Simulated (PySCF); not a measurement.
## Steps of a relaxation of RaF2(MeCN)

RaF2(MeCN) (singlet; a saddle point, relaxed within its symmetry). PySCF 2.14.0, RKS PBE0, Ra CRENBL with ECP78, F def2-SVP, N def2-SVP, C def2-SVP, H def2-SVP; non-relativistic Hamiltonian with scalar-relativistic core potentials where named; density fitting; no spin-orbit coupling. Origin of the start: template. Columns: position (Å) and force (eV/Å). Energies are counted from the last step; some of the 36 steps are shown. Forces carry noise of the integration grid, about 0.01 to 0.03 eV/Å.

Run from Python with OMP_NUM_THREADS=2. Where DIIS fails, smearing, a level shift and second-order steps follow.
It took 2.3 min on 2 threads of Intel(R) Xeon(R) 6975P-C (Granite Rapids), on a shared host, from the converged density of the start.

```xyz
9
step 0  E = 0.218 eV
Ra    0.2082    0.3607    0.0000     0.66    1.13    0.00
F     2.6248    0.3607    0.0000    -0.89   -0.02    0.00
F    -1.0001    2.4535    0.0000     0.42   -0.78    0.00
N    -1.2368   -2.1422    0.0000    -0.45   -0.78    0.00
C    -1.8168   -3.1468    0.0000     0.09    0.15    0.00
C    -2.5467   -4.4112    0.0000     0.37    0.64    0.00
H    -2.7284   -4.7258   -1.0277    -0.07   -0.11   -0.29
H    -1.9576   -5.1708    0.5138     0.16   -0.24    0.14
H    -3.4991   -4.2808    0.5138    -0.29    0.01    0.14
```

```xyz
9
step 12  E = 0.052 eV
Ra    0.2622    0.4541   -0.5453     0.23    0.30    0.22
F     2.4622    0.3880    0.2730    -0.36   -0.01   -0.13
F    -0.8951    2.3263    0.2730     0.13   -0.30   -0.09
N    -1.2413   -2.1500   -0.1553     0.01    0.01   -0.02
C    -1.8175   -3.1481   -0.0708    -0.01   -0.02    0.01
C    -2.5404   -4.4002    0.0356     0.00    0.00    0.01
H    -2.7660   -4.7909   -0.9670     0.00    0.01    0.00
H    -1.9329   -5.1385    0.5784     0.00    0.00    0.00
H    -3.4836   -4.2433    0.5784     0.00    0.00    0.00
```

```xyz
9
step 23  E = 0.018 eV
Ra    0.2741    0.4747   -0.7837     0.16    0.20    0.25
F     2.2252    0.0992    0.4328    -0.19   -0.01   -0.14
F    -1.0267    1.9767    0.4328     0.06   -0.16   -0.11
N    -1.1929   -2.0663   -0.3844    -0.23   -0.40    0.04
C    -1.7629   -3.0535   -0.1781     0.13    0.23   -0.04
C    -2.4784   -4.2928    0.0727     0.02    0.03   -0.06
H    -2.7513   -4.7654   -0.8852     0.02    0.04    0.10
H    -1.8442   -4.9854    0.6465    -0.01    0.04   -0.02
H    -3.3953   -4.0899    0.6465     0.04    0.01   -0.02
```

Question: Where does the relaxation end?

Answer: It converges at step 35 in Cs:
```xyz
9
step 35  E = 0
Ra    0.2870    0.4971   -0.7542
F     2.1132   -0.1051    0.5366
F    -1.1477    1.7775    0.5366
N    -1.2010   -2.0803   -0.7454
C    -1.7481   -3.0279   -0.3742
C    -2.4319   -4.2123    0.1055
H    -2.7818   -4.8183   -0.7427
H    -1.7461   -4.8141    0.7188
H    -3.2961   -3.9193    0.7188
```

Question: How did the contacts change?

Answer: 
```
      contact  start (Å)  end (Å)
   Ra1–F2 (F)      2.417    2.316
   Ra1–F3 (F)      2.417    2.316
Ra1–N4 (MeCN)      2.890    2.976
```
